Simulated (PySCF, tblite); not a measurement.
Isomers of C9H16O. All values are computed: GFN2-xTB (tblite) harmonic vibrations without scaling, gas phase. Against measured fundamentals such values can be off by several per cent, at times by over 20. One conformer each.

Electronic energies: PBE0/pcSseg-1 single points on the GFN2-xTB geometries (PySCF, gas phase).

| SMILES | electronic energy, lowest = 0 (kcal/mol) |
| --- | --- |
| COC[C@H]1C=CCCCC1 | 33.2 |
| OC[C@H]1CC12CCCCC2 | 20.6 |
| CO[C@@H]1C[C@H]2C[C@@H]1[C@H](C)C2 | 14.7 |
| C[C@@H]1CC2(CC[C@H]1O)CC2 | 16.6 |
| O[C@@H]1CC[C@@H]2CCC[C@@H]2C1 | 0.0 |

Task: How do GFN2-xTB zero-point energies change the relative energies?

Result: 
```tsv
SMILES	ZPE (kcal/mol)	of it from modes above 1550 cm⁻¹	electronic (kcal/mol)	with ZPE, lowest = 0 (kcal/mol)	lowest mode (cm⁻¹)	rings
O[C@@H]1CC[C@@H]2CCC[C@@H]2C1	147.7	68.8	0.0	0.0	48	2
CO[C@@H]1C[C@H]2C[C@@H]1[C@H](C)C2	146.6	68.2	14.7	13.6	86	2
C[C@@H]1CC2(CC[C@H]1O)CC2	145.8	69.6	16.6	14.7	83	2
OC[C@H]1CC12CCCCC2	146.3	69.1	20.6	19.2	61	2
COC[C@H]1C=CCCCC1	145.3	70.1	33.2	30.8	54	1
```

The zero-point energies span 2.4 kcal/mol, from `COC[C@H]1C=CCCCC1` to `O[C@@H]1CC[C@@H]2CCC[C@@H]2C1`. The order is unchanged.

Task: And how do the electronic energies of GFN2-xTB itself compare?

Result: `O[C@@H]1CC[C@@H]2CCC[C@@H]2C1` 0.0; `CO[C@@H]1C[C@H]2C[C@@H]1[C@H](C)C2` 5.5; `C[C@@H]1CC2(CC[C@H]1O)CC2` 18.1; `OC[C@H]1CC12CCCCC2` 21.4; `COC[C@H]1C=CCCCC1` 35.9 kcal/mol, lowest = 0. Against the energies above, taken from the same isomer `O[C@@H]1CC[C@@H]2CCC[C@@H]2C1`, the largest difference is 9.2 kcal/mol.

Task: What do entropy and thermal enthalpy add at 298.15 K and 1 bar (rigid rotor, harmonic oscillator, one conformer each)?

Result: 
```tsv
SMILES	point group	symmetry number	S (cal/(mol K))	H − H(0) (kcal/mol)	ZPE + H − H(0) − TS (kcal/mol)
O[C@@H]1CC[C@@H]2CCC[C@@H]2C1	C1	1	94.2	6.45	126.1
CO[C@@H]1C[C@H]2C[C@@H]1[C@H](C)C2	C1	1	94.6	6.61	125.0
C[C@@H]1CC2(CC[C@H]1O)CC2	C1	1	96.1	6.94	124.1
OC[C@H]1CC12CCCCC2	C1	1	97.0	6.86	124.3
COC[C@H]1C=CCCCC1	C1	1	101.0	7.27	122.5
```

Wall time of the runs with 26 atoms in the input, where recorded: PBE0/pcSseg-1 NMR shielding in PySCF (5 runs), 57 to 94 s each. They ran on one thread of various AMD EPYC and Arm Neoverse processors (where recorded). Each time covers all that its run computed. Some hosts were shared with other jobs.
